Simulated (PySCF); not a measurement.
Dipole moment and polarisability of (Me)3Si-S-SiH3

(Me)3Si-S-SiH3, C3H12SSi2.
Structure used (PBE0-D3(BJ)/def2-SVP), in Å, numbered top down from 1:
```
atom  x, y, z in Å
Si1    0.2519    0.2426    0.4752
C2     1.2676   -1.1104   -0.3365
C3     0.8267    0.5570    2.2299
C4     0.3197    1.8149   -0.5446
S5    -1.8193   -0.3952    0.6941
Si6   -2.2181   -1.1685   -1.2601
H7     0.9528   -1.2956   -1.3753
H8     2.3302   -0.8180   -0.3586
H9     1.1801   -2.0555    0.2207
H10    1.8634    0.9306    2.2329
H11    0.7895   -0.3669    2.8267
H12    0.1915    1.3088    2.7230
H13   -0.2889    2.6073   -0.0830
H14   -0.0548    1.6479   -1.5661
H15    1.3586    2.1754   -0.6191
H16   -1.7453   -0.2326   -2.3272
H17   -3.6962   -1.3313   -1.3662
H18   -1.5657   -2.4935   -1.4882
```

Level: CAM-B3LYP/def2-SVPD (PySCF), static field, nuclei fixed, core orbitals frozen in the response. The polarisability tensor in these axes (au):

```
x   116.54   8.05   8.60
y     8.05 105.65   6.83
z     8.60   6.83 112.33
```

Question: Diagonalise the tensor; give its mean and Δα, where Δα² is half the sum of the squared differences of the eigenvalues.

Answer: Principal values 100.69, 105.61 and 128.22 au; mean 111.51 au = 16.52 Å³ = 18.39 × 10⁻⁴⁰ C²·m²/J; Δα = 25.43 au (23 % of the mean).

Question: What is the dipole moment, and where does it point?

Answer: (1.81, 0.38, -0.56) D, 1.93 D in size, pointing from the negative to the positive side. Measured along this direction, the outermost atoms are H17 at the negative end and H8 at the positive end.

Question: What molar refraction does this α imply?

Answer: Lorentz–Lorenz: R = (4π/3)N_A α = 2.5225 cm³/(mol·Å³) × 16.52 Å³ = 41.7 cm³/mol, in the limit of long wavelengths.

Question: Give the eigenvalues of the traceless quadrupole moment Θ = ½Σq(3rr − r²1), origin at the centre of nuclear charge.

Answer: -2.99, -1.02, 4.01 D·Å. The values depend on the origin, since the dipole doesn't vanish. The electronic extent ⟨r²⟩ about the same centre is 1314 bohr², a root-mean-square distance of 2.23 Å for the 74 electrons.

Question: In a dilute gas of rigid molecules at 250 K, how does the orientational term μ²/3kT compare with the electronic polarisability?

Answer: In Gaussian units μ²/3kT = 36.09 Å³ against 16.52 Å³, a ratio of 2.18; the Debye molar polarisation (4π/3)N_A(α + μ²/3kT) is 132.7 cm³/mol, leaving out the vibrational part.

Isolated species at its PBE0-D3(BJ)/def2-SVP geometry, gas phase.

Time and hardware: the TDDFT CAM-B3LYP/def2-SVPD run behind this (18 atoms in its input) took 66 s of wall time on one thread of Arm Neoverse V1, with a peak memory of 1.1 GiB. The host was shared with other jobs, which can slow a run.
